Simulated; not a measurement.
Mulliken charges of CH5ClGeS, SMILES `[CH3][GeH]([SH])[Cl]` from PBE/def2-TZVPP (PBE0-D4/def2-TZVP geometry).

```json
{"atom": "C1", "x (Å)": "-0.670", "y (Å)": "0.876", "z (Å)": "-0.558", "charge (e)": "-0.342"}
{"atom": "Ge2", "x (Å)": "-0.115", "y (Å)": "-0.709", "z (Å)": "0.410", "charge (e)": "0.456"}
{"atom": "S3", "x (Å)": "1.779", "y (Å)": "-0.399", "z (Å)": "1.511", "charge (e)": "-0.295"}
{"atom": "Cl4", "x (Å)": "0.134", "y (Å)": "-2.276", "z (Å)": "-1.063", "charge (e)": "-0.306"}
{"atom": "H5", "x (Å)": "-0.820", "y (Å)": "1.699", "z (Å)": "0.141", "charge (e)": "0.122"}
{"atom": "H6", "x (Å)": "-1.599", "y (Å)": "0.671", "z (Å)": "-1.091", "charge (e)": "0.124"}
{"atom": "H7", "x (Å)": "0.100", "y (Å)": "1.149", "z (Å)": "-1.279", "charge (e)": "0.114"}
{"atom": "H8", "x (Å)": "-1.119", "y (Å)": "-1.233", "z (Å)": "1.445", "charge (e)": "0.008"}
{"atom": "H9", "x (Å)": "2.399", "y (Å)": "0.175", "z (Å)": "0.466", "charge (e)": "0.118"}
```

Problem. By hand: the dipole of these point charges (1 e Å = 4.8032 D).

Solution. Σ q r = (-0.402, 0.624, 0.060) e Å, of length 0.745 e Å = 3.58 D.

Problem. How does the dipole of the full density compare? (Best estimate.)

Solution. Computed: (-0.175, 0.466, -0.025) e Å, 2.39 D; the point charges give 1.50 times that, at 14° from its direction.

Point charges leave out the atoms' own dipoles, such as those of lone pairs, and Mulliken's split depends on the basis, so the two needn't agree.

Wall times of runs on this molecule (9 atoms): PBE0-D4/def2-TZVPP single point, 4.9 s on 2 threads; PBE0-D4/def2-TZVP relaxation, 9 s on one NVIDIA H100 GPU, with 2 threads; PBE0-D4/def2-TZVP vibrational analysis, 33 s on one NVIDIA H100 GPU, with 2 threads. The processor was AMD EPYC 7R13. The hosts and some GPUs were shared with other jobs. The program was a development build.
